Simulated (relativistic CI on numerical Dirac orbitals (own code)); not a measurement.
# What each ingredient does to the levels of No25+

Base calculation: Dirac-Coulomb-Breit CI, KLI orbitals optimised for each configuration, model QED, unscaled Slater integrals.

Configuration list (outside the closed core [Kr] 4d10): 4f14.5s2.5p6.5d9, 4f14.5s2.5p6.5d8.5f, 4f14.5s2.5p5.5d10, 4f14.5s2.5p6.5d8.6s, 4f14.5s2.5p6.5d8.5g, 4f14.5s.5p6.5d10, 4f14.5s2.5p5.5d9.5f, 4f14.5s2.5p6.5d8.6p, 4f14.5s2.5p6.5d7.5f.6s, 4f14.5s2.5p6.5d7.6s.6p, 4f14.5s2.5p5.5d9.5g, 4f14.5s.5p6.5d9.5f, 4f14.5s2.5p6.5d8.6d, 4f14.5s2.5p5.5d9.6s, 4f14.5s2.5p6.5d7.5f.5g, 4f14.5s2.5p6.5d8.7s, 4f14.5s2.5p6.5d8.6f, 4f14.5s2.5p6.5d8.7p, 4f14.5s2.5p5.5d9.6d, 4f14.5s2.5p6.5d8.7f, 4f14.5s2.5p6.5d8.8p, 4f13.5s2.5p6.5d10, 4f14.5s.5p6.5d8.6s.6p, 4f14.5s2.5p6.5d7.6s2, 4f14.5s2.5p6.5d6.5f.6s2, 4f14.5s2.5p6.5d6.5g.6s2, 4f14.5s2.5p5.5d7.5f.6s2, 4f14.5p6.5d10.6s, 4f14.5p5.5d10.5f.6s. Double excitations out of closed p, d and f shells are left out; levels of such configurations are missing from the list, as are those of other unlisted configurations, and high levels can miss mixing partners.

Variants: (1) Breit term removed; (2) one mean potential for all configurations. Shifts of the energy above 4f14.5s2.5p6.5d9 2D_5/2, in cm⁻¹, for the lowest level and the first level of each name with at least 55 % of one term (blank where a level changes its place among those of its configuration and J or its character, or is not in the variant):

| Level | Base | Δ(1) | Δ(2) |
| --- | --- | --- | --- |
| 4f14.5s2.5p6.5d9 2D_5/2 | 0 | 0 | 0 |
| 4f14.5s2.5p6.5d9 2D_3/2 | 160252 | +2535 | -54 |
| 4f14.5s2.5p5.5d10 2P°_3/2 | 1204017 | +4063 | -1419 |
| 4f14.5s2.5p6.5d8.5f 4I°_15/2 | 1274431 | +3704 | -1433 |
| 4f14.5s2.5p6.5d8.6s 4F_9/2 | 1281567 | -1495 | -1828 |
| 4f14.5s2.5p6.5d8.5f 4H°_13/2 | 1284446 | +3612 | -1431 |
| 4f14.5s2.5p6.5d8.6s 2F_7/2 | 1296757 | -1473 | -1756 |
| 4f14.5s2.5p6.5d8.5f 4F°_3/2 | 1377611 | +4597 | -1413 |
| 4f14.5s2.5p6.5d8.5f 4I°_11/2 | 1405163 | +5025 | -1410 |
| 4f14.5s2.5p6.5d8.5f 2K°_13/2 | 1419876 | +5254 | -1418 |
| 4f14.5s2.5p6.5d8.6s 4F_7/2 | 1440106 | +1039 | -1497 |
| 4f14.5s2.5p6.5d8.6s 4F_5/2 | 1442257 | +1018 | -1501 |
| 4f14.5s2.5p6.5d8.5f 2K°_15/2 | 1452797 | +6384 | -1409 |

At this charge energies of transitions that change n are usually good to better than 1 %, and those within a shell (Δn = 0) to a few per cent.

Ionisation energy from the two ground configurations alone: base 733.647 eV; Breit term removed 733.976 eV. The NIST ASD value (theoretical) is 734 eV.

LS names give the leading component of a level, which can be under half, so a name can repeat, a term be missing and a line seem to break the LS rules.

Cost: 3 timed runs behind this took 8.7 to 10 s of wall time each, on one thread of Arm Neoverse V2. The hosts were shared, so the times are rough.
